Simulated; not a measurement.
Values are calculated unless marked as measured or tabulated.
Valence configurations of Po II. Level of theory: Dirac Kohn-Sham, PBEsol, spin-unpolarised, spherical densities, finite nucleus; open shells fill j = l - 1/2 first; Fermi nuclear charge, rms radius 5.5628 fm (a radial shooting solver on a logarithmic mesh with Libxc functionals). Energies are relative to [Hg] 6p3; eigenvalues in eV.

valence                     E (eV)  e(4f5/2)  e(4f7/2)  e(5d3/2)  e(5d5/2)  e(6p1/2)
[Hg] 6p3                     0.000   -183.60   -177.62   -42.889   -39.439   -14.639
[Xe] 4f14 5d10 6s1.5 6p3.5   6.314   -184.63   -178.65   -43.834   -40.372   -15.143
[Xe] 4f14 5d10 6s1 6p4      12.719   -185.63   -179.66   -44.757   -41.283   -15.630
[Xe] 4f14 5d9.5 6s2 6p3.5   14.230   -186.96   -180.98   -45.415   -41.894   -15.517
[Xe] 4f14 5d9.5 6s0.5 6p5   34.182   -189.92   -183.94   -48.108   -44.552   -16.923
[Xe] 4f14 5d8.5 6s1.5 6p5   52.386   -194.67   -188.69   -51.267   -47.593   -17.658
[Xe] 4f14 5d8 6s2 6p5       62.213   -197.09   -191.10   -52.859   -49.126   -18.025
[Xe] 4f13 5d10 6s2 6p4      175.58   -204.96   -198.81   -50.110   -46.320   -16.525
[Xe] 4f13 5d8.5 6s1.5 6p6   236.80   -216.24   -210.09   -58.528   -54.515   -19.448

NIST lists [Hg] 6p3 as the ground configuration; this level of theory agrees among the configurations tried. The energies are those of spherical spin-averaged densities, not of single terms.

Timing: 9 timed runs behind this needed 0.15 to 0.18 s of wall time each (median 0.17 s), on one thread (processor not recorded).
